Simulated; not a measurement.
Several starts with the same atoms were relaxed. FH5OSi2, drawn as O[SiH2][SiH2]F. Multiplicity 1 throughout.

Start A:

```xyz
9

O     -1.8873     0.7389     0.4235
Si    -0.8325    -0.5532     0.0196
Si     1.2766     0.1822     0.0000
F      2.1809    -0.6783     1.1336
H     -1.7395     1.4136    -0.2862
H     -1.1811    -1.0773    -1.3096
H     -0.9654    -1.6238     1.0185
H      1.8512    -0.0148    -1.3390
H      1.2970     1.6127     0.3396
```
Charge 0, spin multiplicity 1.

The numbers are results of PBE0-D3(BJ)/def2-TZVP, restricted, not measurements.

```tsv
	start	first stationary point	final structure	point group; torsions O1-Si2-Si3-F4, H5-O1-Si2-Si3 (°)	ΔE (kcal/mol)
A	torsions set: O1-Si2-Si3-F4 = 120 deg, H5-O1-Si2-Si3 = 60 deg	minimum	same bonds	C1; 64, 55	0.3
B	torsions set: O1-Si2-Si3-F4 = 0 deg, H5-O1-Si2-Si3 = -60 deg	minimum	same bonds	C1; 59, -59	0.0
C	torsions set: O1-Si2-Si3-F4 = -120 deg, H5-O1-Si2-Si3 = 0 deg	minimum	same bonds	C1; -172, 66	0.5
D	torsions set: O1-Si2-Si3-F4 = 180 deg, H5-O1-Si2-Si3 = -120 deg	minimum	same bonds	C1; 172, -67	0.5
E	torsions set: O1-Si2-Si3-F4 = 60 deg, H5-O1-Si2-Si3 = 60 deg	minimum	same bonds	C1; 64, 55	0.3
F	force-field geometry of the drawing	minimum	same bonds	C1; 64, 55	0.3
G	torsions set: O1-Si2-Si3-F4 = -60 deg, H5-O1-Si2-Si3 = -60 deg	minimum	same bonds	C1; -64, -55	0.3
H	flat 2D drawing taken as the geometry	saddle of order 3 (Cs; mode on H; against the end: Si–Si 2.52 against 2.34 Å; H–Si 1.54/1.57 against 1.49 Å; sorted bond angles differing by up to 72°; H–O–Si–H torsions 0/180° against 53/67°)	same bonds	C1; -69, 175	0.2…
```

A symmetric start tends to keep its symmetry and may stop on a saddle point; such points were followed down their imaginary modes. ΔE is the electronic energy of the final structure above the lowest one found. Bonds are judged by distance (1.2 times the sum of covalent radii, 1.32 for bridging hydrogen, 1.5 where pieces are held stiffly; atoms across a flat four-ring of two O, N, S or halogen bridges, and doubly bridged s-block atoms, are not joined). A few starts can't show that the lowest structure is among them.
